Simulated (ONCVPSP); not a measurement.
Building the ONCV potential for einsteinium (Es) (PBE, scalar-relativistic).

Input for ONCVPSP 4.0.1:

```
# ATOM AND REFERENCE CONFIGURATION
# atsym  z   nc   nv     iexc    psfile
  Es 99.00   12    4        4      upf
#
#   n    l    f
    1    0    2.00
    2    0    2.00
    2    1    6.00
    3    0    2.00
    3    1    6.00
    3    2   10.00
    4    0    2.00
    4    1    6.00
    4    2   10.00
    4    3   14.00
    5    0    2.00
    5    1    6.00
    5    2   10.00
    5    3   11.00
    6    0    2.00
    6    1    6.00
#
# PSEUDOPOTENTIAL AND OPTIMIZATION
# lmax
    3
#
#   l,   rc,      ep,       ncon, nbas, qcut
    0    1.65    0.00    5    9    5.80
    1    1.50    0.00    3    6    6.20
    2    0.85    0.00    5    8   12.60
    3    1.05    0.00    4    8    9.70
#
# LOCAL POTENTIAL
# lloc, lpopt,  rc(5),   dvloc0
    4    5    0.65    4.00
#
# VANDERBILT-KLEINMAN-BYLANDER PROJECTORs
# l, nproj, debl
    0    2    2.90
    1    2    0.30
    2    1    2.70
    3    2    3.80
#
# MODEL CORE CHARGE
# icmod, fcfact, rcfact
    3    4.00    1.35
#
# LOG DERIVATIVE ANALYSIS
# epsh1, epsh2, depsh
   -7.00    5.00    0.04
#
# OUTPUT GRID
# rlmax, drl
    6.00    0.01
#
# TEST CONFIGURATIONS
# ncnf
    4
# nvcnf
#   n    l    f
    5
    5    2   10.00
    5    3   11.00
    6    0    2.00
    6    1    6.00
    7    0    2.00
#
    5
    5    2   10.00
    5    3   11.00
    6    0    2.00
    6    1    6.00
    7    0    1.00
#
    4
    5    2   10.00
    5    3   10.00
    6    0    2.00
    6    1    6.00
#
    6
    5    2   10.00
    5    3   11.00
    6    0    2.00
    6    1    6.00
    6    2    1.00
    7    0    1.00
#
```

Command:

```bash
oncvpsp.x < Es.dat > Es.out
```

The program printed (shortened: citation, most of the input echo, consistency checks and plot data are left out):

```
ONCVPSP  (Optimized Norm-Conservinng Vanderbilt PSeudopotential)
scalar-relativistic version 4.0.1

#   n    l    f        energy (Ha)
    1    0    2.00    -5.1225082E+03
    2    0    2.00    -9.8612352E+02
    2    1    6.00    -7.9434832E+02
    3    0    2.00    -2.5503549E+02
    3    1    6.00    -2.0276434E+02
    3    2   10.00    -1.6289239E+02
    4    0    2.00    -6.8036371E+01
    4    1    6.00    -5.1040542E+01
    4    2   10.00    -3.5853074E+01
    4    3   14.00    -2.0395265E+01
    5    0    2.00    -1.5952546E+01
    5    1    6.00    -1.0530966E+01
    5    2   10.00    -5.3634246E+00
    5    3   11.00    -6.9914656E-01
    6    0    2.00    -2.6743343E+00
    6    1    6.00    -1.4351767E+00

Reference configufation results
  iterations    29
  all-electron total energy (Ha)   -3.38303202D+04

Begin loop to  construct optimized pseudo wave functions
and semi-local pseudopoentials for all angular momenta

   Wellstate for l =  0  n =  8
     eigenvalue =   0.2257
     asymptotic potential =   0.7257
     half-point radius =  4.5087

Calculating optimized projector #   1

 for l=   0

    Fraction of norm inside rc  0.832872
    Optimizing pswf for qcut=   5.80 a_B^-1,  ecut=  16.79 Ha
    Residual kinetic energy error=  2.11D-03 Ha
 ERROR pspot:  first pseudo wave function has node,          program will stop
 ERROR pspot: try changing psp parameters for this l
```

The run stopped because the optimised pseudo-wave of the first projector has a node, so the radial equation cannot be inverted for a potential.

The run took about 0.37 s on one core of a shared server CPU.
